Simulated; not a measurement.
Coulomb parameter of the 5f shell of the nobelium ion No2+ in the model configuration [Rn] 5f13 7s1, as a second difference U = [E(n + 0.5) + E(n - 0.5) - 2 E(n)] / (0.5)^2 with all orbitals relaxed. "Bare": the charge of the atom changes with n. "Screened": the 7s shell takes up the change at fixed total charge, which measures U(5f,5f) + U(7s,7s) - 2 U(5f,7s). All-electron calculation, scalar-relativistic Kohn-Sham, PBE, spin-unpolarised, spherical densities, finite nucleus; Fermi nuclear charge, rms radius 5.9 fm (estimated from 0.836 A^(1/3) + 0.57 fm). Program: a radial shooting solver on a logarithmic mesh with Libxc functionals. Estimate both.

Answer. U(bare) = 15.619 eV, U(screened by 7s) = 5.002 eV, against the Slater integral F0(5f,5f) = 24.561 eV with frozen orbitals.

Time and hardware: 5 timed runs behind this took 0.17 to 0.19 s of wall time each (median 0.18 s), on one thread (processor not recorded).
